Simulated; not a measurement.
Gas-phase electronic energies from the program, PBE0-D4/def2-TZVP geometries. CBS: MP2 limit from def2 TZ/QZ plus the TZ coupled-cluster correction, frozen cores. DFT in def2-TZVPP. One conformer a species, not always the lowest.

`B[SiH2]CC` → `CB(C)[SiH3]`  (isomerisation)

`B[SiH2]CC`:

Cartesian coordinates in Å:
```
B -0.169 -2.543 -0.565
Si 0.578 -0.690 -0.360
C -0.615 0.610 0.294
C 0.015 1.986 0.485
H 0.450 -3.377 -1.159
H -1.211 -2.884 -0.082
H 1.169 -0.222 -1.651
H 1.724 -0.832 0.595
H -1.463 0.673 -0.397
H -1.028 0.242 1.239
H 0.415 2.375 -0.455
H 0.844 1.948 1.197
H -0.709 2.714 0.860
```

`CB(C)[SiH3]`:

Z-matrix (Å, degrees):
```
C
B 1 1.561
H 1 1.092 2 115.9
H 1 1.103 2 104.3 3 115.7
H 1 1.094 2 114.1 3 -129.1
C 2 1.560 1 120.7 3 153.1
Si 2 2.032 1 118.6 3 -25.5
H 6 1.094 2 114.5 1 17.0
H 6 1.093 2 114.8 1 145.5
H 6 1.103 2 105.1 1 -99.5
H 7 1.491 2 114.5 1 -162.0
H 7 1.493 2 111.8 1 -38.9
H 7 1.495 2 108.5 1 78.3
```

Problem. Is it downhill or uphill in electronic energy at CCSD(T)/CBS, and by how much? (Best estimate.)

Solution. The calculation gave: Downhill: ΔE = -74.4 kJ/mol.

Problem. What do these levels give: PBE-D4, PBE0-D4, ωB97X-V, ωB97M-V, B2PLYP, PBE-QIDH, RPA@PBE/def2-TZVPP, HF/def2-TZVPP, CCSD/def2-TZVPP, CCSD(T)/def2-TZVPP, MP2/def2-QZVPP, SCS-MP2/def2-QZVPP? (Estimate.)

Solution. The program gave: PBE-D4 -85.4, PBE0-D4 -82.1, ωB97X-V -75.1, ωB97M-V -78.3, B2PLYP -76.8, PBE-QIDH -77.4, RPA@PBE/def2-TZVPP -67.7, HF/def2-TZVPP -65.0, CCSD/def2-TZVPP -72.3, CCSD(T)/def2-TZVPP -73.8, MP2/def2-QZVPP -75.0, SCS-MP2/def2-QZVPP -70.1 kJ/mol.

Largest T1 diagnostic among the species: 0.011.

From BLYP to BHLYP (50 % exact exchange), in def2-TZVPP and without D4, ΔE moves by +5.6 kJ/mol. In def2-TZVPP, CCSD(T) changes the Hartree–Fock value by −8.8 kJ/mol (the triples alone add −1.5 kJ/mol) and MP2 changes it by −9.7 kJ/mol. Leaving LDA and LC-ωPBE aside and taking each functional with its dispersion term where it has one, the values, not all of them listed here, spread over 13.4 kJ/mol, from B97M-V to ωB97X-V. LDA lies −9.0 kJ/mol from PBE without D4.

Wall-clock times of runs on species here (13 atoms): PBE-D4/def2-TZVPP single point (2 runs), 1.9 to 2.3 s each; PBE0-D4/def2-TZVPP single point (2 runs), 2.2 to 2.5 s each; B97M-V/def2-TZVPP single point (2 runs), 7 to 8.5 s each; wB97M-V/def2-TZVPP single point (2 runs), 9 to 10 s each; PBE0-D4/def2-TZVP relaxation (2 runs), 35 to 44 s each; PBE0-D4/def2-TZVP vibrational analysis (2 runs), 1.8 to 2.2 min each. They ran on 4 threads of Arm Neoverse V2. The hosts were shared with other jobs. The program was a development build.
